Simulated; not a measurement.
K I, 19 electrons, occupied as [Ar] 3d(3/2: 1, 5/2: 0) (not the ground configuration). Calculated with a radial shooting solver on a logarithmic mesh with Libxc functionals: Dirac Kohn-Sham, BLYP, spin-unpolarised, spherical densities, finite nucleus; Fermi nuclear charge, rms radius 3.4349 fm.

Normalised radial functions P(r) = r R(r) (large component), r in bohr:

```
   r/bohr * 2p1/2, o 3p3/2 (the largest magnitude, 1.62, reaches the edge; | marks zero, & curves that meet)
  0.01011                             &
  0.01583                             o*
  0.02477                             |o*
  0.03846                             |o  *
   0.0602                             | o     *
  0.09423                             |   o         *
   0.1475                             |     o               *
   0.2308                             |      o                   *
   0.3613                             |   o                    *
   0.5655                        o    |              *
   0.8851                o            |    *
    1.385               o             |*
    2.168                     o       *
    3.367                           o *
     5.27                             &
    8.248                             &
    12.91                             &
    20.21                             &
    31.63                             &
```

2p1/2: eigenvalue -283.47 eV, 0 radial nodes, <r> = 0.349 bohr, 90 % of the charge inside 0.577 bohr. 3p3/2: eigenvalue -19.863 eV, 1 radial node at r = 0.452 bohr, <r> = 1.44 bohr, 90 % of the charge inside 2.26 bohr.

Time and hardware: the calculation behind this needed 0.09 s of wall time on one thread (processor not recorded).
